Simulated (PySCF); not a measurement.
Molecule: Carbonyl selenide (SMILES O=C=[Se]).

Structure with atom numbers: `[O:1]=[C:2]=[Se:3]`.

Geometry PBE0-D3(BJ)/def2-SVP throughout; GIAO in PySCF 2.14.0 with density-fitted response routines, gas phase, one conformer, non-relativistic; equivalent atoms averaged; basis pcSseg-2.

Question: How do the absolute shieldings σ depend on the functional? (ppm; last column core-seconds on shared hosts with different chips, so compare them loosely; the GGAs took longer than the global hybrids here, which isn't the general rule, and the cause wasn't traced)

Answer: 
```csv
functional,kind,O1,C2,Se3,core-s
HF,Hartree–Fock,23.5,-9.6,2333.6,2.9
LDA,LDA,28.7,6.8,2272.2,7.6
PBE,GGA,29.0,10.4,2290.3,8.6
BLYP,GGA,27.0,4.4,2267.6,8.1
BP86,GGA,29.0,10.2,2277.6,8.6
OPBE,GGA,36.6,21.7,2307.5,8.9
KT2,GGA,35.4,20.2,2319.4,7.9
KT3,GGA,37.4,20.8,2312.1,8.5
B97-D,GGA,36.3,13.2,2270.9,8.4
B3LYP,global hybrid,25.6,-0.1,2274.5,5.8
PBE0,global hybrid,27.1,4.9,2300.1,5.3
mPW1PW91,global hybrid,25.8,3.7,2289.8,5.2
WP04,global hybrid,21.9,-6.8,2177.8,5
B97-2,global hybrid,31.8,8.1,2290.3,4.8
BHandHLYP,global hybrid,24.0,-5.8,2290.0,4.9
CAM-B3LYP,range-separated hybrid,28.3,-4.4,2271.2,7.7
wB97X-D,range-separated hybrid,26.8,0.7,2279.8,6.5
LC-wPBE,range-separated hybrid,33.2,-3.1,2276.3,8.2
```

Question: Which nucleus moves most, in ppm?

Answer: Se3 (selenium bonded to C): from 2177.8 ppm with WP04 to 2333.6 ppm with HF. The smallest spread is 15.5 ppm, at O1.

Relativistic effects, spin–orbit coupling among them, are left out; they matter for Se and for the light atoms bonded to it.

Hardware used for the timed runs behind this: one thread of various Arm Neoverse and Intel Xeon processors. The machines were shared with other jobs.
